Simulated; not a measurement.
Species: the astatine ion At3+. Configuration: [Hg] 6p2 (the NIST ground configuration).

Calculated with a radial shooting solver on a logarithmic mesh with Libxc functionals: scalar-relativistic Kohn-Sham, LDA (Slater exchange, Perdew-Wang correlation), spin-polarised, spherical densities, finite nucleus; open shells are filled with parallel spins first (spin-orbit coupling, left out, can overturn this in heavy ions); Fermi nuclear charge, rms radius 5.5391 fm.

Energy parts (hartree):
part                       energy
total                 -22845.9104
kinetic                26074.1396
electron-nucleus      -57146.3531
Hartree                 8624.5132
exchange-correlation    -398.2101

Orbitals (lengths in bohr, moments of r in powers of bohr; <r^-3> diverges for s and p1/2; r(max) is where P^2 peaks):
[
 {"orbital": "1s up", "occ.": "1", "eigenvalue (hartree)": "-3521.112", "r(max)": "0.009311", "<r>": "0.01530", "<r^-3>": "-"},
 {"orbital": "1s down", "occ.": "1", "eigenvalue (hartree)": "-3521.110", "r(max)": "0.009311", "<r>": "0.01530", "<r^-3>": "-"},
 {"orbital": "2s up", "occ.": "1", "eigenvalue (hartree)": "-639.3827", "r(max)": "0.05437", "<r>": "0.06435", "<r^-3>": "-"},
 {"orbital": "2s down", "occ.": "1", "eigenvalue (hartree)": "-639.3817", "r(max)": "0.05437", "<r>": "0.06435", "<r^-3>": "-"},
 {"orbital": "2p up", "occ.": "3", "eigenvalue (hartree)": "-544.4424", "r(max)": "0.04556", "<r>": "0.05884", "<r^-3>": "34150"},
 {"orbital": "2p down", "occ.": "3", "eigenvalue (hartree)": "-544.4410", "r(max)": "0.04556", "<r>": "0.05884", "<r^-3>": "34150"},
 {"orbital": "3s up", "occ.": "1", "eigenvalue (hartree)": "-156.8435", "r(max)": "0.1534", "<r>": "0.1661", "<r^-3>": "-"},
 {"orbital": "3s down", "occ.": "1", "eigenvalue (hartree)": "-156.8422", "r(max)": "0.1534", "<r>": "0.1661", "<r^-3>": "-"},
 {"orbital": "3p up", "occ.": "3", "eigenvalue (hartree)": "-129.8953", "r(max)": "0.1542", "<r>": "0.1686", "<r^-3>": "8029"},
 {"orbital": "3p down", "occ.": "3", "eigenvalue (hartree)": "-129.8939", "r(max)": "0.1542", "<r>": "0.1686", "<r^-3>": "8029"},
 {"orbital": "3d up", "occ.": "5", "eigenvalue (hartree)": "-103.5530", "r(max)": "0.1257", "<r>": "0.1529", "<r^-3>": "952.2"},
 {"orbital": "3d down", "occ.": "5", "eigenvalue (hartree)": "-103.5518", "r(max)": "0.1257", "<r>": "0.1529", "<r^-3>": "952.2"},
 {"orbital": "4s up", "occ.": "1", "eigenvalue (hartree)": "-37.76483", "r(max)": "0.3436", "<r>": "0.3636", "<r^-3>": "-"},
 {"orbital": "4s down", "occ.": "1", "eigenvalue (hartree)": "-37.76290", "r(max)": "0.3436", "<r>": "0.3636", "<r^-3>": "-"},
 {"orbital": "4p up", "occ.": "3", "eigenvalue (hartree)": "-28.93254", "r(max)": "0.3637", "<r>": "0.3887", "<r^-3>": "2019"},
 {"orbital": "4p down", "occ.": "3", "eigenvalue (hartree)": "-28.93045", "r(max)": "0.3637", "<r>": "0.3887", "<r^-3>": "2019"},
 {"orbital": "4d up", "occ.": "5", "eigenvalue (hartree)": "-19.07471", "r(max)": "0.3685", "<r>": "0.4066", "<r^-3>": "213.8"},
 {"orbital": "4d down", "occ.": "5", "eigenvalue (hartree)": "-19.07241", "r(max)": "0.3685", "<r>": "0.4066", "<r^-3>": "213.8"},
 {"orbital": "4f up", "occ.": "7", "eigenvalue (hartree)": "-8.28207", "r(max)": "0.3270", "<r>": "0.4177", "<r^-3>": "45.03"},
 {"orbital": "4f down", "occ.": "7", "eigenvalue (hartree)": "-8.27958", "r(max)": "0.3270", "<r>": "0.4177", "<r^-3>": "45.04"},
 {"orbital": "5s up", "occ.": "1", "eigenvalue (hartree)": "-7.97162", "r(max)": "0.7353", "<r>": "0.7879", "<r^-3>": "-"},
 {"orbital": "5s down", "occ.": "1", "eigenvalue (hartree)": "-7.96636", "r(max)": "0.7353", "<r>": "0.7878", "<r^-3>": "-"},
 {"orbital": "5p up", "occ.": "3", "eigenvalue (hartree)": "-5.41106", "r(max)": "0.8187", "<r>": "0.8941", "<r^-3>": "413.4"},
 {"orbital": "5p down", "occ.": "3", "eigenvalue (hartree)": "-5.40493", "r(max)": "0.8187", "<r>": "0.8934", "<r^-3>": "413.8"},
 {"orbital": "5d up", "occ.": "5", "eigenvalue (hartree)": "-2.56923", "r(max)": "0.9645", "<r>": "1.117", "<r^-3>": "31.33"},
 {"orbital": "5d down", "occ.": "5", "eigenvalue (hartree)": "-2.55627", "r(max)": "0.9635", "<r>": "1.111", "<r^-3>": "31.62"},
 {"orbital": "5f up", "occ.": "0", "eigenvalue (hartree)": "-0.51262", "r(max)": "2.153", "<r>": "2.696", "<r^-3>": "0.9168"},
 {"orbital": "5f down", "occ.": "0", "eigenvalue (hartree)": "-0.47019", "r(max)": "2.132", "<r>": "2.806", "<r^-3>": "0.9020"},
 {"orbital": "6s up", "occ.": "1", "eigenvalue (hartree)": "-1.77263", "r(max)": "1.679", "<r>": "1.849", "<r^-3>": "-"},
 {"orbital": "6s down", "occ.": "1", "eigenvalue (hartree)": "-1.72427", "r(max)": "1.667", "<r>": "1.839", "<r^-3>": "-"},
 {"orbital": "6p up", "occ.": "2", "eigenvalue (hartree)": "-1.22365", "r(max)": "2.023", "<r>": "2.246", "<r^-3>": "58.52"},
 {"orbital": "6p down", "occ.": "0", "eigenvalue (hartree)": "-1.16838", "r(max)": "2.012", "<r>": "2.252", "<r^-3>": "58.99"},
 {"orbital": "7s up", "occ.": "0", "eigenvalue (hartree)": "-0.65476", "r(max)": "3.686", "<r>": "3.859", "<r^-3>": "-"},
 {"orbital": "7s down", "occ.": "0", "eigenvalue (hartree)": "-0.63117", "r(max)": "3.751", "<r>": "3.952", "<r^-3>": "-"}
]

The highest occupied level is 6p up at -33.297 eV. The density falls to 0.001 e/bohr^3 at r = 3.75 bohr. For comparison, the ionisation energy in NIST's Atomic Spectra Database is 39.650 eV (semi-empirical). In exact Kohn-Sham theory the highest level is minus the ionisation energy, but local and semilocal functionals leave it too shallow, through self-interaction and a potential that decays too fast; potentials with the right tail come closer. The spin density at the nucleus is -14.79 e/bohr^3 (1s -1.05, 2s 0.29, 3s 0.23, 4s -0.06, 5s -0.23, 6s -13.97). Spin moment in Bohr magnetons: 2. Summed over all electrons, <r^2> = 46.54 bohr^2, which gives a Langevin (diamagnetic) susceptibility term of -36.9 x 10^-6 cm^3/mol.

The run behind this took 0.33 s (wall time) on one thread (processor not recorded).
